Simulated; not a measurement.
`IB1BC1` and `OB1BC1` differ in one atom or group.

PBE0-D4/def2-TZVP geometries, multiplicity 1. Each molecule was computed in one conformer, which needn't be the lowest.

Elements past krypton have def2 core potentials.

| property | `IB1BC1` |
| --- | --- |
| size of the dipole moment (B3LYP/def2-TZVPP) / D | 2.91 |
| LUMO energy (B3LYP/def2-TZVPP) / eV | -1.21 |
| LUMO energy (PBE/def2-TZVPP) / eV | -1.99 |
| zero-point energy (PBE0-D4/def2-TZVP) / kJ/mol | 107.2 |
| HOMO energy (ωB97M-V/def2-TZVPP) / eV | -8.98 |
| ideal-gas entropy at 298 K and 1 bar (rigid rotor, harmonic PBE0-D4/def2-TZVP) / J/(mol·K) | 312 |

Task: What does the change do to each property? (Estimate.)

Result: the program gave:
```json
{"property": "size of the dipole moment (B3LYP/def2-TZVPP) / D", "`OB1BC1`": "1.57", "shift": "-1.34"}
{"property": "LUMO energy (B3LYP/def2-TZVPP) / eV", "`OB1BC1`": "-1.02", "shift": "0.19"}
{"property": "LUMO energy (PBE/def2-TZVPP) / eV", "`OB1BC1`": "-1.78", "shift": "0.21"}
{"property": "zero-point energy (PBE0-D4/def2-TZVP) / kJ/mol", "`OB1BC1`": "144.2", "shift": "37.0"}
{"property": "HOMO energy (ωB97M-V/def2-TZVPP) / eV", "`OB1BC1`": "-9.34", "shift": "-0.36"}
{"property": "ideal-gas entropy at 298 K and 1 bar (rigid rotor, harmonic PBE0-D4/def2-TZVP) / J/(mol·K)", "`OB1BC1`": "283", "shift": "-29"}
```

With PBE0 the HOMO falls by 0.26 eV and the LUMO rises by 0.20 eV, so the gap widens by about 0.46 eV. PBE moves the HOMO by -0.19 eV and ωB97M-V by -0.36 eV. The zero-point energy changes by 37.0 kJ/mol with +3 modes. Dipoles are sizes alone; their direction can turn.

B3LYP here is the variant with VWN-RPA as its local correlation; programs differ in this.

Spin–orbit coupling is left out; it splits and shifts lone-pair levels of the heavy atoms by tenths of an eV.

Positive LUMOs are unbound, so they and the gaps depend on the basis.

Wall times of runs on species here (7 to 8 atoms): PBE0-D4/def2-TZVPP single point (2 runs), 1.6 to 2.2 s each; B97M-V/def2-TZVPP single point (2 runs), 6 to 9 s each; wB97M-V/def2-TZVPP single point (2 runs), 6.5 to 9.5 s each; PBE0-D4/def2-TZVP relaxation (2 runs), 17 to 20 s each; PBE0-D4/def2-TZVP vibrational analysis (2 runs), 60 to 86 s each. They ran on 2 threads of Arm Neoverse V2. The hosts were shared, so the times are rough. The program was a development build.
